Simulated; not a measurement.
Input (PBE0/def2-TZVP):

Input:
```yaml
crystal:
  periodic: [false, false, false]
  atoms:
    - {symbol: C, position_ang: [-2.29442262, -0.25118923, -0.06811661]}
    - {symbol: C, position_ang: [-0.88478297, 0.32187421, -0.17788405]}
    - {symbol: C, position_ang: [0.18262404, -0.67248626, 0.25615442]}
    - {symbol: C, position_ang: [1.59628308, -0.16680473, 0.17106325]}
    - {symbol: O, position_ang: [1.91635823, 0.93122581, -0.20432106]}
    - {symbol: H, position_ang: [-2.41174289, -1.13901065, -0.69443671]}
    - {symbol: H, position_ang: [-3.04163400, 0.47833697, -0.38406558]}
    - {symbol: H, position_ang: [-2.52644178, -0.53997002, 0.96000817]}
    - {symbol: H, position_ang: [-0.79692319, 1.22553665, 0.42908523]}
    - {symbol: H, position_ang: [-0.68363692, 0.63387378, -1.20498355]}
    - {symbol: H, position_ang: [0.02375879, -1.00434280, 1.29108168]}
    - {symbol: H, position_ang: [0.13676513, -1.59454366, -0.33894931]}
    - {symbol: H, position_ang: [2.37077985, -0.89805065, 0.48952652]}
basis:
  gaussian:
    orbitals: def2-TZVP
hamiltonian:
  xc: {name: PBE0}
```

Output:

```
Functional definition: PBE0
integrals: 0.11 GiB planned
1223 factors; their error is unknown
mean field: 1.04 GiB planned
mean field evaluation 1: about -6310.6183 eV, gradient 6.7e1 eV
mean field evaluation 2: about -6304.0560 eV, gradient 8.7e1 eV
mean field evaluation 4: about -6320.3377 eV, gradient 5.7e0 eV
mean field evaluation 8: about -6320.4017 eV, gradient 4.9e-2 eV
mean field evaluation 16: about -6320.3857 eV, gradient 5.3e-5 eV
mean field -6320.38565201 eV, -232.2698886003 hartree, gradient 5.4e-5 eV, S^2 0.000000; 0 other end points of the search recorded, 0 dependent functions left out
reference -6320.38568355 eV, -232.2698897590 hartree; 20, 20 occupied and 183, 183 virtual orbitals, 1223 factors
Total energy: -6320.38568355 eV, -232.2698897590 hartree
```
